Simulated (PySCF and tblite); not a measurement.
Values are calculated unless marked as measured or tabulated.
C₅H₃FN₂O, numbered as in [O:1]=[CH:2][c:3]1[cH:4][n:5][cH:6][n:7][c:8]1[F:9].

Search: ETKDG and KDG, MMFF94s, GFN2-xTB, 60 starts; geometries at GFN2-xTB. Weights use OPBE-D3(BJ)/pcSseg-1 (IEF-PCM, acetone) energies plus GFN2-xTB zero-point and thermal terms (modes under about 100 cm⁻¹ blended into free rotors). Symmetry numbers and mirror images are counted. Conformers within 2.5 kcal/mol (GFN2-xTB free energy) were kept, 2 at most. GIAO shieldings: OPBE/pcSseg-1 (IEF-PCM, acetone). Shifts are against TMS (¹H), TMS (¹³C) at the same level. Codes: tblite and PySCF.

Q: List the conformer-averaged shifts at 298.15 K.

A: ¹H: 10.77 (H2, 1H), 9.49 (H6, 1H), 9.46 (H4, 1H) ppm. ¹³C: 186.3 (C2), 172.7 (C8), 161.3 (C6), 159.4 (C4), 113.7 (C3) ppm.

Q: How do the conformers differ?

A: Torsions listed: O1–C2–C3–C4.
| conformer | shape | weight % |
| --- | --- | --- |
| 1 | 0° | 75.9 |
| 2 | 180° | 24.1 |

| signal | 1 | 2 | average |
| --- | --- | --- | --- |
| H2 | 10.87 | 10.43 | 10.77 |
| H4 | 9.48 | 9.38 | 9.46 |
| H6 | 9.50 | 9.46 | 9.49 |
| C2 | 185.8 | 187.9 | 186.3 |
| C3 | 113.5 | 114.3 | 113.7 |
| C4 | 157.7 | 164.6 | 159.4 |
| C6 | 161.5 | 160.6 | 161.3 |
| C8 | 173.7 | 169.4 | 172.7 |

Q: Which signal moves most, for its nucleus, between 250 and 350 K through the change of populations alone?

A: C4: 159.1 ppm at 250 K, 159.4 ppm at 298.15 K, 159.6 ppm at 350 K.

Shifts are unscaled: against experiment ¹³C can be off by 15 ppm or more and ¹H by 0.8 ppm.


Conformer gaps in pcSseg-1 on xTB geometries can be 2 kcal/mol off for S=O, P=O and other polar bonds.

Cost: the calculation behind this (12 atoms in its input) took 30 s (wall time) on one thread of Intel Xeon Platinum 8488C. The host was shared with other jobs, which can slow a run.
